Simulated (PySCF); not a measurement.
Spectrum to structure. Level of theory: TDDFT CAM-B3LYP/def2-SVPD, vertical, gas phase, core orbitals frozen in the response (PySCF). Geometries: GFN2-xTB, one conformer each.

```
state  E (eV)       f   main configurations (H = HOMO, L = LUMO)
   S1    6.34  0.0042                                  H→L (71%)
   S2    6.75   0.074                     H→L+1 (70%), H→L (10%)
   S3    6.92   0.021    H-1→L (27%), H→L+4 (24%), H-1→L+1 (11%)
   S4    7.23  0.0019  H-2→L (31%), H-2→L+4 (12%), H-2→L+2 (11%)
   S5    7.36   0.032    H→L+2 (39%), H-1→L+1 (23%), H→L+3 (11%)
   S6    7.39   0.024                   H-1→L (51%), H→L+4 (12%)
   S7    7.53   0.032    H→L+2 (35%), H-1→L+1 (26%), H→L+3 (23%)
   S8    7.65   0.109    H→L+3 (29%), H→L+4 (25%), H-1→L+1 (18%)
```

Triplets computed (Tamm–Dancoff): 5.76, 6.01, 6.19 eV.

**Question.** Which structure fits?
A. `CCN(C)N[SiH3]`
B. `C[Si@@H]1[SiH2]CC[C@H]1Cl`
C. `C=C(C)[SiH]1N[SiH2]N1`

**Answer.** B. Its S1, at 6.34 eV, is the highest among the candidates; the nearest of the others has S1 at 5.93 eV. S1 is HOMO→LUMO (71%). Löwdin shares by element: HOMO silicon 36%, chlorine 25%, carbon 17% or more (atoms not listed hold the other 22%); LUMO silicon 38%, carbon 12% or more, chlorine 8% (atoms not listed hold the other 42%). At the same level the other candidates give, for their lowest levels:
- `CCN(C)N[SiH3]`: 5.93 eV (f 0.015); 6.31 eV (f 0.009); 6.88 eV (f 0.018); 6.91 eV (f 0.015); 7.10 eV (f 0.008); T1 5.73 eV; HOMO -7.75, LUMO 1.13 eV
- `C=C(C)[SiH]1N[SiH2]N1`: 5.52 eV (f 0.029); 5.68 eV (f 0.000); 6.53 eV (f 0.000); 6.73 eV (f 0.001); 6.76 eV (f 0.339); T1 4.27 eV; HOMO -8.33, LUMO 0.45 eV

Timing: 3 timed runs behind this (TDDFT CAM-B3LYP/def2-SVPD; inputs of 17 to 18 atoms) took 38 s to 2.1 min of wall time each, on one thread of various AMD EPYC and Intel Xeon processors. The hosts were shared, so the times are rough.
